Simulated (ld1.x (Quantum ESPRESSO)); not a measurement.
# uranium: RRKJ pseudisation with PW91, fully relativistic reference atom.

```
Element                 : U
Generator               : ld1.x (Quantum ESPRESSO) 7.5
Type                    : norm-conserving RRKJ (Kleinman–Bylander form)
Functional              : PW91
Relativity              : fully relativistic
Frozen core             : [Xe] 4f14 5d10
Valence charge          : 14
Reference configuration : 5f3 6s2 6p6 6d1 7s1.75 7p0.25
Partial waves           : 6p (bound): rc 2.95 bohr; 6d (bound): rc 4.20 bohr; 5f (bound): rc 1.85 bohr; 6s (bound): rc 1.55 bohr
Local potential         : the s channel
Core correction         : a·sin(br)/r model core inside 1.45 bohr
rho0                    : 0.01
```

Open shells are filled in proportion to 2j + 1 (rel_dist='average').

Occupied shells without a wave of their own: 7p, 7s. They enter only through the test configuration that unscreens the potential, and ld1.x also counts them in the model core charge.

Poles of the logarithmic derivatives, all-electron (AE) and pseudo (PS). s: poles at 0.1, 3.1 (AE) and 0.1, 3.0 (PS) Ry. p1/2: poles at 0.7, 3.8 (AE) and 0.6, 3.6 (PS) Ry. p3/2: poles at -1.6, 1.0, 4.3 (AE) and -1.6, 0.9, 3.8 (PS) Ry. d3/2: poles at -0.1, 2.1 (AE) and -0.1, 2.3 (PS) Ry. d5/2: poles at 0.0, 2.2 (AE) and 0.0, 2.4 (PS) Ry. f5/2: poles at -0.3, 1.5, 4.2 (AE) and -0.3, 1.5, 4.4 (PS) Ry. f7/2: poles at -0.2, 1.6, 4.2 (AE) and -0.2, 1.6, 4.4 (PS) Ry. Test radius 4.52 bohr.

* Configuration tests: no test is counted, since the test run did not reproduce the reference configuration

An occupied level of the Bessel-basis test differs from the generator's by 0.70 Ry, so cutoffs and ghosts were not judged. ld1.x takes every shell without a wave as core, so the model core holds the 7p, 7s electrons as well and exchange and correlation see them twice. This cancels in the reference configuration, but the file is broken for other ones, and its errors say nothing about a proper core correction.

The calculation behind this took 18 s of wall time on one thread (processor not recorded).
